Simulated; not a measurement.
Isolated molecules relaxed with PBE0-D4/def2-TZVP; ΔE leaves out vibrations. CCSD(T)/CBS adds triple-zeta CCSD(T) − MP2 to the extrapolated MP2 energy (def2 sets, frozen cores). DFT in def2-TZVPP. B3LYP here is the variant with VWN-RPA as its local correlation; programs differ in this. Elements past krypton have def2 core potentials. For I, Se outer-core shells are correlated without core-valence functions, which leaves a few kJ/mol of doubt a bond. Scalar relativity is left out up to krypton. Each species was taken in one conformer, which may not be the lowest.

Reaction (redistribution): `I[SiH2]C1=NC1` + `CC[SeH]` → `CC[SiH2]I` + `[SeH]C1=NC1`

Is it downhill or uphill in electronic energy at CCSD(T)/CBS, and by how much? (Estimate.)

The calculation gave: Downhill: ΔE = -0.8 kcal/mol.

What do these levels give: PBE-D4, r2SCAN-D4, B3LYP-D4, ωB97X-V, B2PLYP, PBE, r2SCAN, PBE0, B3LYP, HF/def2-TZVPP, MP2/def2-TZVPP, MP2/def2-QZVPP? (An estimate is asked.)

The program gave: PBE-D4 -3.6, r2SCAN-D4 -3.5, B3LYP-D4 -2.1, ωB97X-V -1.9, B2PLYP -2.0, PBE -3.6, r2SCAN -3.5, PBE0 -3.0, B3LYP -2.2, HF/def2-TZVPP 0.0, MP2/def2-TZVPP -2.0, MP2/def2-QZVPP -1.7 kcal/mol.

Largest T1 diagnostic among the species: 0.011.

In def2-TZVPP, CCSD(T) changes the Hartree–Fock value by −1.3 kcal/mol (the triples alone add −0.3 kcal/mol) and MP2 changes it by −2.0 kcal/mol.

Wall-clock times of runs on species here (7 to 11 atoms): PBE-D4/def2-TZVPP single point (4 runs), 2.6 to 3.4 s each; r2SCAN-D4/def2-TZVPP single point (4 runs), 5.5 to 7 s each; MP2/def2-QZVPP single point (4 runs), 20 to 30 s each; CCSD(T)/def2-TZVPP single point (4 runs), 83 s to 4.4 min each. They ran on 2 to 4 threads of Arm Neoverse V1 (where recorded). Some hosts were shared, so the times are rough. The program was a development build.
